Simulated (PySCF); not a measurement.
A mixed set of molecules. Level of theory: TDDFT PBE0/def2-SVPD, vertical, gas phase, core orbitals frozen in the response (PySCF 2.14.0, density-fitted response routines). Geometries: GFN2-xTB; one conformer of each isolated species. Triplets are in the Tamm–Dancoff approximation.

Question: Rank by computed lowest singlet excitation energy, lowest first.
A. `CCNC[SiH2]C#N`
B. `CC(=O)P(C)CC#N`
C. `C(#C)P(C)(=O)C`
D. `NCC(F)(F)F`
E. `c1pc(c(cn1)C)C=O`
F. `CC#C[P@@H](C)=O`
G. `C=CO[Si@H](O)[SiH3]`

Answer: E (3.11 eV), B (3.90 eV), A (5.19 eV), G (5.49 eV), F (6.00 eV), C (6.14 eV), D (6.64 eV).

| SMILES | S1 (eV) | HOMO (eV) | T1 (eV) | first f ≥ 0.01 (nm) | f (S1) | S1 mainly |
| --- | --- | --- | --- | --- | --- | --- |
| Cc1cncpc1C=O | 3.11 | -7.46 | 2.68 | 301 | 0.001 | H→L (83%) |
| CC(=O)P(C)CC#N | 3.90 | -7.06 | 3.21 | 225 | 0.009 | H→L (86%) |
| CCNC[SiH2]C#N | 5.19 | -6.70 | 5.07 | 206 | 0.007 | H→L (96%) |
| C=CO[Si@H](O)[SiH3] | 5.49 | -7.07 | 4.40 | 186 | 0.003 | H→L (98%) |
| CC#C[P@@H](C)=O | 6.00 | -7.82 | 4.95 | 188 | 0.000 | H-2→L (28%) |
| C#CP(C)(C)=O | 6.14 | -7.85 | 5.01 | 195 | 0.000 | H→L (62%) |
| NCC(F)(F)F | 6.64 | -7.65 | 6.31 | 187 | 0.010 | H→L (96%) |

H and L stand for HOMO and LUMO.

Run times: 7 timed runs behind this (TDDFT PBE0/def2-SVPD; inputs of 10 to 17 atoms) took 17 s to 2.6 min of wall time each (median 47 s), on one thread of various Arm Neoverse and Intel Xeon processors (where recorded). Some hosts were shared with other jobs.
